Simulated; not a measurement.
Species: Bk34+. Configuration: [Kr] 4d10 4f14 5s2 5p1.

Method: scalar-relativistic Kohn-Sham, LDA (Slater exchange, VWN5 correlation), spin-polarised, spherical densities, finite nucleus; open shells are filled with parallel spins first (spin-orbit coupling, left out, can overturn this in heavy ions); Fermi nuclear charge, rms radius 5.82 fm (estimated from 0.836 A^(1/3) + 0.57 fm); computed with a radial shooting solver on a logarithmic mesh with Libxc functionals.

Energy parts (hartree):
| part | energy |
|---|---|
| total | -31491.0855 |
| kinetic | 37958.1970 |
| electron-nucleus | -78009.7624 |
| Hartree | 9022.0497 |
| exchange-correlation | -461.5699 |

Orbitals (lengths in bohr, moments of r in powers of bohr; <r^-3> diverges for s and p1/2; r(max) is where P^2 peaks):
orbital	occ.	eigenvalue (hartree)	r(max)	<r>	<r^-3>	<r^2>
1s up	1	-4889.400	0.007367	0.01261	-	0.0002250
1s down	1	-4889.384	0.007367	0.01261	-	0.0002250
2s up	1	-965.1044	0.04446	0.05286	-	0.003334
2s down	1	-965.0950	0.04446	0.05286	-	0.003334
2p up	3	-794.1125	0.03857	0.04998	59690	0.003067
2p down	3	-794.0999	0.03857	0.04998	59690	0.003067
3s up	1	-276.0729	0.1262	0.1364	-	0.02132
3s down	1	-276.0626	0.1262	0.1364	-	0.02132
3p up	3	-229.1270	0.1302	0.1417	14840	0.02332
3p down	3	-229.1160	0.1302	0.1417	14840	0.02332
3d up	5	-191.6712	0.1066	0.1291	1571	0.01947
3d down	5	-191.6607	0.1066	0.1291	1571	0.01947
4s up	1	-99.42253	0.2790	0.2915	-	0.09580
4s down	1	-99.40560	0.2790	0.2915	-	0.09577
4p up	3	-83.91648	0.3001	0.3148	4120	0.1124
4p down	3	-83.89699	0.3001	0.3148	4122	0.1123
4d up	5	-69.53604	0.3014	0.3231	406.7	0.1197
4d down	5	-69.51390	0.3014	0.3230	407.0	0.1196
4f up	7	-54.86257	0.2565	0.3097	95.11	0.1106
4f down	7	-54.84027	0.2565	0.3095	95.21	0.1104
5s up	1	-48.06007	0.5499	0.5550	-	0.3431
5s down	1	-47.95666	0.5493	0.5545	-	0.3425
5p up	1	-42.28182	0.5992	0.6022	1377	0.4050
5p down	0	-42.16735	0.5986	0.6018	1380	0.4046
5d up	0	-36.45949	0.6391	0.6422	135.6	0.4636
5d down	0	-36.34248	0.6386	0.6420	135.8	0.4636
6s up	0	-28.60865	0.9429	0.9079	-	0.9167
6s down	0	-28.53326	0.9437	0.9095	-	0.9198

The highest occupied level is 5p up at -1150.5 eV. Spin moment in Bohr magnetons: 1.

Timing: the calculation behind this needed 0.26 s on one thread (processor not recorded).
